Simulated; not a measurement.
Reactions of CH4BrFSn (`[CH3][SnH]([F])[Br]`).

Program: an electronic-structure code. Geometries: PBE0-D4/def2-TZVP. ΔE: electronic, gas phase. CCSD(T)/CBS adds triple-zeta CCSD(T) − MP2 to the extrapolated MP2 energy (def2 sets, frozen cores). This one scheme is used for every species, atoms too. DFT in def2-TZVPP. Open shells (•) are unrestricted, without spin–orbit coupling. Spin–orbit coupling would lower the free atoms: a little for C, F; clearly for Br; strongly for Sn. def2 core potentials past Kr. For Br, Sn outer-core shells are correlated without core-valence functions, so the limit isn't a true one: a few kJ/mol of doubt a bond, and 10 to 20 or more in all where bonds break to atoms. Scalar relativity is left out up to krypton. One conformer a species, not always the lowest.

```json
{"reaction": "`[CH3][SnH]([F])[Br]` + H₂ → `[F][SnH2][Br]` + CH₄", "B2PLYP (kJ/mol)": "-31"}
{"reaction": "`[CH3][SnH]([F])[Br]` + HBr → `[F][SnH]([Br])[Br]` + CH₄", "B2PLYP (kJ/mol)": "-108"}
{"reaction": "`[CH3][SnH]([F])[Br]` + `CCO` → `CC[O][SnH]([CH3])[F]` + HBr", "B2PLYP (kJ/mol)": "82"}
{"reaction": "`[CH3][SnH]([F])[Br]` → HBr + `[CH3][Sn][F]`", "B2PLYP (kJ/mol)": "116"}
{"reaction": "`[CH3][SnH]([F])[Br]` + H₂O → `[CH3][SnH]([OH])[F]` + HBr", "B2PLYP (kJ/mol)": "78"}
{"reaction": "`[CH3][SnH]([F])[Br]` + H₂ → `[CH3][SnH2][F]` + HBr", "B2PLYP (kJ/mol)": "92"}
{"reaction": "`[CH3][SnH]([F])[Br]` + `CC(C)(C)N` → `[CH3][SnH]([F])[NH]C(C)(C)C` + HBr", "B2PLYP (kJ/mol)": "117"}
{"reaction": "`[CH3][SnH]([F])[Br]` → Br• + C• + F• + 4 H• + Sn•", "B2PLYP (kJ/mol)": "2512"}
{"reaction": "`[CH3][SnH]([F])[Br]` + `C=C` → `C=[CH][SnH]([CH3])[F]` + HBr", "B2PLYP (kJ/mol)": "129"}
{"reaction": "`[CH3][SnH]([F])[Br]` + `CCCCN` → `[CH3][SnH]([NH2])[F]` + `CCCCBr`", "B2PLYP (kJ/mol)": "79"}
```

Task: Give the CCSD(T)/CBS values in the same order. (An estimate is asked.)

Result: the program gave: -20, -106, 80, 137, 85, 100, 106, 2584, 125, 78 kJ/mol.

Largest T1 diagnostic: 0.015, for `[CH3][Sn][F]`.

Wall-clock times of runs on species here (2 to 22 atoms): PBE0-D4/def2-TZVPP single point (19 runs), 0.05 to 9 s each on 2 to 6 threads, plus one NVIDIA H100 GPU for 3 of the runs; PBE0-D4/def2-TZVP vibrational analysis (16 runs), 0.15 s to 5.1 min each on 2 to 4 threads, plus one NVIDIA H100 GPU for one of the runs. They ran on various AMD EPYC, Arm Neoverse and Intel Xeon processors (where recorded). Some hosts and some GPUs were shared, so the times are rough. The program was a development build.
